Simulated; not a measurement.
Input file for C5H6O, SMILES C=C[C@H]1C=CO1, PBE-D3(BJ)/def2-SVP.

Input:
```yaml
crystal:
  periodic: [false, false, false]
  atoms:
    - {symbol: C, position_ang: [1.98251950, 0.26398177, 0.75253095]}
    - {symbol: C, position_ang: [1.37538556, -0.05482626, -0.38984511]}
    - {symbol: C, position_ang: [-0.06908968, 0.20580358, -0.67984336]}
    - {symbol: C, position_ang: [-1.04658476, -0.96030116, -0.62199927]}
    - {symbol: C, position_ang: [-1.61555027, -0.31188583, 0.40176649]}
    - {symbol: O, position_ang: [-0.79034020, 0.79125749, 0.44918575]}
    - {symbol: H, position_ang: [1.43007253, 0.75392234, 1.55905498]}
    - {symbol: H, position_ang: [3.04249998, 0.04417966, 0.90970019]}
    - {symbol: H, position_ang: [1.92905811, -0.54096700, -1.20293606]}
    - {symbol: H, position_ang: [-0.19419279, 0.85940006, -1.56080485]}
    - {symbol: H, position_ang: [-1.19304899, -1.88615341, -1.17204924]}
    - {symbol: H, position_ang: [-2.45174931, -0.41707400, 1.09789066]}
basis:
  gaussian:
    orbitals: def2-SVP
hamiltonian:
  xc: pbe
  dispersion: d3bj
relax: {f_tol: 0.002, max_steps: 200}
```

Log of the run:

```
WARN dft: RAYON_NUM_THREADS=1 ignored (pool sized by the plan → 1); use --threads N
Functional definition: PBE
integrals: 0.05 GiB planned
1281 factors; their error is unknown
mean field: 0.34 GiB planned
mean field evaluation 1: about -7303.2964 eV, gradient 5.9e1 eV
mean field evaluation 2: about -7295.9523 eV, gradient 7.9e1 eV
mean field evaluation 4: about -7312.4800 eV, gradient 9.6e0 eV
mean field evaluation 8: about -7312.7029 eV, gradient 2.3e-1 eV
mean field evaluation 16: about -7312.6302 eV, gradient 3.1e-3 eV
mean field -7312.63018160 eV, -268.7342024951 hartree, gradient 1.3e-5 eV, S^2 0.000000; 0 other end points of the search recorded, 0 dependent functions left out
the calculation of the forces begins
reference -7312.63021423 eV, -268.7342036942 hartree; 22, 22 occupied and 92, 92 virtual orbitals, 1281 factors
relax step   1: F+E_penalty+E_count = -7312.87907960 eV  Δ(F+E_penalty+E_count) = +0.000e0 eV  max|allowed force component| = 6.065e-1 eV/Å  Δτ_max = 0.0000 Å  (32 SCF iters, accepted)
these checks for a lower state are left out or cut short: starts, cluster_reference, orbital_swaps, neighbouring_geometries, increment
integrals: 0.05 GiB planned
1281 factors; their error is unknown
mean field: 0.34 GiB planned
mean field -7312.64967911 eV, -268.7349190153 hartree, gradient 1.3e-5 eV, S^2 0.000000; 0 other end points of the search recorded, 0 dependent functions left out
the calculation of the forces begins
reference -7312.64971189 eV, -268.7349202199 hartree; 22, 22 occupied and 92, 92 virtual orbitals, 1281 factors
relax step   2: F+E_penalty+E_count = -7312.89792326 eV  Δ(F+E_penalty+E_count) = -1.884e-2 eV  max|allowed force component| = 2.038e-1 eV/Å  Δτ_max = 0.0137 Å  (34 SCF iters, accepted)
these checks for a lower state are left out or cut short: starts, cluster_reference, orbital_swaps, neighbouring_geometries, increment
integrals: 0.05 GiB planned
1281 factors; their error is unknown
mean field: 0.34 GiB planned
mean field evaluation 32: about -7312.6517 eV, gradient 2.0e-4 eV
mean field -7312.65166285 eV, -268.7349919163 hartree, gradient 1.2e-5 eV, S^2 0.000000; 0 other end points of the search recorded, 0 dependent functions left out
the calculation of the forces begins
reference -7312.65169567 eV, -268.7349931227 hartree; 22, 22 occupied and 92, 92 virtual orbitals, 1281 factors
relax step   3: F+E_penalty+E_count = -7312.89972844 eV  Δ(F+E_penalty+E_count) = -1.805e-3 eV  max|allowed force component| = 1.080e-1 eV/Å  Δτ_max = 0.0198 Å  (33 SCF iters, accepted)
these checks for a lower state are left out or cut short: starts, cluster_reference, orbital_swaps, neighbouring_geometries, increment
integrals: 0.05 GiB planned
1281 factors; their error is unknown
mean field: 0.34 GiB planned
mean field -7312.65164877 eV, -268.7349913989 hartree, gradient 1.3e-5 eV, S^2 0.000000; 0 other end points of the search recorded, 0 dependent functions left out
the calculation of the forces begins
reference -7312.65168157 eV, -268.7349926044 hartree; 22, 22 occupied and 92, 92 virtual orbitals, 1281 factors
relax step   4: F+E_penalty+E_count = -7312.89972038 eV  Δ(F+E_penalty+E_count) = +8.063e-6 eV  max|allowed force component| = 7.676e-2 eV/Å  Δτ_max = 0.0099 Å  (35 SCF iters, rejected (line search))
these checks for a lower state are left out or cut short: starts, cluster_reference, orbital_swaps, neighbouring_geometries, increment
integrals: 0.05 GiB planned
1281 factors; their error is unknown
mean field: 0.34 GiB planned
mean field -7312.65243845 eV, -268.7350204191 hartree, gradient 1.3e-5 eV, S^2 0.000000; 0 other end points of the search recorded, 0 dependent functions left out
the calculation of the forces begins
reference -7312.65247127 eV, -268.7350216252 hartree; 22, 22 occupied and 92, 92 virtual orbitals, 1281 factors
relax step   5: F+E_penalty+E_count = -7312.90044458 eV  Δ(F+E_penalty+E_count) = -7.161e-4 eV  max|allowed force component| = 3.111e-2 eV/Å  Δτ_max = 0.0048 Å  (35 SCF iters, accepted)
these checks for a lower state are left out or cut short: starts, cluster_reference, orbital_swaps, neighbouring_geometries, increment
integrals: 0.05 GiB planned
1281 factors; their error is unknown
mean field: 0.34 GiB planned
mean field -7312.65248869 eV, -268.7350222654 hartree, gradient 1.3e-5 eV, S^2 0.000000; 0 other end points of the search recorded, 0 dependent functions left out
the calculation of the forces begins
reference -7312.65252151 eV, -268.7350234716 hartree; 22, 22 occupied and 92, 92 virtual orbitals, 1281 factors
relax step   6: F+E_penalty+E_count = -7312.90050190 eV  Δ(F+E_penalty+E_count) = -5.731e-5 eV  max|allowed force component| = 1.222e-2 eV/Å  Δτ_max = 0.0065 Å  (35 SCF iters, accepted)
these checks for a lower state are left out or cut short: starts, cluster_reference, orbital_swaps, neighbouring_geometries, increment
integrals: 0.05 GiB planned
1281 factors; their error is unknown
mean field: 0.34 GiB planned
mean field -7312.65250716 eV, -268.7350229441 hartree, gradient 1.3e-5 eV, S^2 0.000000; 0 other end points of the search recorded, 0 dependent functions left out
the calculation of the forces begins
reference -7312.65253998 eV, -268.7350241502 hartree; 22, 22 occupied and 92, 92 virtual orbitals, 1281 factors
relax step   7: F+E_penalty+E_count = -7312.90052740 eV  Δ(F+E_penalty+E_count) = -2.551e-5 eV  max|allowed force component| = 4.537e-3 eV/Å  Δτ_max = 0.0027 Å  (34 SCF iters, accepted)
these checks for a lower state are left out or cut short: starts, cluster_reference, orbital_swaps, neighbouring_geometries, increment
integrals: 0.05 GiB planned
1281 factors; their error is unknown
mean field: 0.34 GiB planned
mean field evaluation 64: about -7312.7268 eV, gradient 3.5e-1 eV
mean field -7312.65250834 eV, -268.7350229874 hartree, gradient 3.8e-5 eV, S^2 0.000000; 0 other end points of the search recorded, 0 dependent functions left out
the calculation of the forces begins
reference -7312.65254116 eV, -268.7350241935 hartree; 22, 22 occupied and 92, 92 virtual orbitals, 1281 factors
relax step   8: F+E_penalty+E_count = -7312.90052868 eV  Δ(F+E_penalty+E_count) = -1.280e-6 eV  max|allowed force component| = 1.776e-3 eV/Å  Δτ_max = 0.0003 Å  (21 SCF iters, accepted)
integrals: 0.05 GiB planned
1281 factors; their error is unknown
mean field: 0.34 GiB planned
mean field -7312.65250834 eV, -268.7350229874 hartree, gradient 3.8e-5 eV, S^2 0.000000; 1 other end points of the search recorded, 0 dependent functions left out
the calculation of the forces begins
reference -7312.65254116 eV, -268.7350241935 hartree; 22, 22 occupied and 92, 92 virtual orbitals, 1281 factors
Total energy: -7312.90056150 eV, -268.7441387733 hartree
Atom 0 at     1.995840     0.264283     0.757604 Å, force     0.000332     0.000223     0.000080 eV/Å
Atom 1 at     1.376194    -0.052452    -0.390824 Å, force    -0.001776     0.000224    -0.000396 eV/Å
Atom 2 at    -0.067857     0.198980    -0.676873 Å, force     0.001698     0.000082    -0.000922 eV/Å
Atom 3 at    -1.047595    -0.969344    -0.624298 Å, force     0.000720    -0.000890     0.000788 eV/Å
Atom 4 at    -1.628729    -0.309139     0.402100 Å, force     0.000105     0.000875    -0.000519 eV/Å
Atom 5 at    -0.801136     0.802438     0.457538 Å, force    -0.000033    -0.000165     0.000539 eV/Å
Atom 6 at     1.442860     0.751873     1.574673 Å, force     0.000012    -0.000022    -0.000030 eV/Å
Atom 7 at     3.063660     0.044934     0.908587 Å, force    -0.000122    -0.000203     0.000038 eV/Å
Atom 8 at     1.929146    -0.534277    -1.217255 Å, force     0.000356     0.000033     0.000265 eV/Å
Atom 9 at    -0.199256     0.857673    -1.565973 Å, force    -0.000522    -0.000024     0.000386 eV/Å
Atom 10 at    -1.186195    -1.901639    -1.178112 Å, force    -0.000629     0.000193    -0.000069 eV/Å
Atom 11 at    -2.477952    -0.405991     1.095484 Å, force    -0.000141    -0.000326    -0.000161 eV/Å
Dipole moment:     0.000433    -0.170977    -0.157955 e Å
```

The run converged.
